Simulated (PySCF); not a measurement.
Isomers of C5H10F2OSi, one conformer each; single-point electronic energies without zero-point terms and without any empirical dispersion term.

Level: PBE0/pcSseg-1 in PySCF, non-relativistic, each on one gas-phase PBE0-D3(BJ)/def2-SVP geometry that isn't relaxed in the solvent. The solvent is an IEF-PCM continuum (van der Waals radii × 1.2). The model holds no explicit solvent molecules, cavitation or dispersion.

| isomer | relative energy, gas (kcal/mol) | dipole (D) |
| --- | --- | --- |
| `FC(F)O[C@H]1CC[SiH2]C1` | 0.0 | 3.02 |
| `FC(F)[C@@H]1COCC[SiH2]1` | 9.6 | 2.37 |
| `C[C@@H]1C[SiH2][C@H](F)[C@@H](F)O1` | 10.7 | 1.54 |
| `C=CC[C@@H](O[SiH3])C(F)F` | 10.8 | 1.02 |
| `COC1(C(F)F)C[SiH2]C1` | 27.5 | 1.12 |

Problem. How do the relative energies look in tetrahydrofuran (ε = 7.426)?

Solution. 
```json
{"isomer": "`FC(F)O[C@H]1CC[SiH2]C1`", "relative energy, solvent (kcal/mol)": "0.0", "E(solvent) − E(gas) (kcal/mol)": "-3.8", "dipole in solvent (D)": "3.82"}
{"isomer": "`FC(F)[C@@H]1COCC[SiH2]1`", "relative energy, solvent (kcal/mol)": "9.1", "E(solvent) − E(gas) (kcal/mol)": "-4.3", "dipole in solvent (D)": "2.84"}
{"isomer": "`C[C@@H]1C[SiH2][C@H](F)[C@@H](F)O1`", "relative energy, solvent (kcal/mol)": "10.6", "E(solvent) − E(gas) (kcal/mol)": "-3.9", "dipole in solvent (D)": "1.90"}
{"isomer": "`C=CC[C@@H](O[SiH3])C(F)F`", "relative energy, solvent (kcal/mol)": "11.7", "E(solvent) − E(gas) (kcal/mol)": "-2.9", "dipole in solvent (D)": "1.14"}
{"isomer": "`COC1(C(F)F)C[SiH2]C1`", "relative energy, solvent (kcal/mol)": "28.1", "E(solvent) − E(gas) (kcal/mol)": "-3.2", "dipole in solvent (D)": "1.32"}
```

The order is unchanged. Conformers: `[F:1][CH:2]([F:3])[O:4][C@H:5]1[CH2:6][CH2:7][SiH2:8][CH2:9]1` with F1–C2–O4–C5 -89°, C2–O4–C5–C6 69°, O4–C5–C6–C7 63°, C5–C6–C7–Si8 33°, C6–C7–Si8–C9 -7°, C7–Si8–C9–C5 -20°; `[F:1][CH:2]([F:3])[C@@H:4]1[CH2:5][O:6][CH2:7][CH2:8][SiH2:9]1` with F1–C2–C4–C5 65°, C2–C4–C5–O6 174°, C4–C5–O6–C7 74°, C5–O6–C7–C8 -72°, O6–C7–C8–Si9 56°; `[CH3:1][C@@H:2]1[CH2:3][SiH2:4][C@H:5]([F:6])[C@@H:7]([F:8])[O:9]1` with C1–C2–C3–Si4 -177°, C2–C3–Si4–C5 45°, C3–Si4–C5–F6 76°, Si4–C5–C7–F8 -72°; `[CH2:1]=[CH:2][CH2:3][C@@H:4]([O:5][SiH3:6])[CH:7]([F:8])[F:9]` with C1–C2–C3–C4 -121°, C2–C3–C4–O5 -57°, C3–C4–O5–Si6 -161°, C3–C4–C7–F8 61°; `[CH3:1][O:2][C:3]1([CH:4]([F:5])[F:6])[CH2:7][SiH2:8][CH2:9]1` with C1–O2–C3–C4 73°, O2–C3–C4–F5 -72°, O2–C3–C7–Si8 -134°, C3–C7–Si8–C9 13°, C7–Si8–C9–C3 -13°, O2–C3–C9–Si8 139°. `FC(F)[C@@H]1COCC[SiH2]1` gains most from the continuum, while `FC(F)O[C@H]1CC[SiH2]C1` has the largest gas-phase dipole. The gains span 1.4 kcal/mol, the gas-phase energies 27.5 kcal/mol.

Run times: 10 timed runs behind this (PBE0/pcSseg-1 NMR shielding; inputs of 19 atoms) needed 38 s to 2.2 min of wall time each (median 87 s), on one thread of various Arm Neoverse and Intel Xeon processors. The hosts were shared with other jobs.
